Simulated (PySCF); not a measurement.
BeH4OSSi. Atoms are numbered in the order given.

```xyz
8

Be     0.2368     0.3403     0.5817
S      0.9139     1.2194     2.1379
H      1.9552     0.3421     2.2317
O     -0.2836    -0.2983    -0.5762
Si    -0.8662    -1.0658    -1.9358
H     -2.3180    -1.4086    -1.7463
H     -0.0886    -2.3309    -2.1750
H     -0.7230    -0.1670    -3.1330
```
Charge 0, spin multiplicity 1.

The structure is a stationary point at PBE-D3(BJ)/def2-SVP. The values are those of a single conformer.

Calculation: PySCF with PBE0/def2-TZVPD.

Mulliken values depend strongly on the basis, most of all with diffuse functions as here. Atomic charges (e):

```csv
atom,meta-Löwdin,Mulliken,IAO
Be1,1.37,-0.16,(withheld)
S2,-0.71,-0.41,(withheld)
H3,0.11,0.19,(withheld)
O4,-1.17,0.30,-1.27
Si5,0.75,0.11,0.88
H6,-0.11,-0.01,-0.15
H7,-0.11,-0.01,-0.15
H8,-0.11,-0.01,-0.15
```

What belongs in the gaps? (Estimate from the structure and the level; the computed values follow.)


- Be1, IAO: 1.52
- S2, IAO: -0.78
- H3, IAO: 0.11
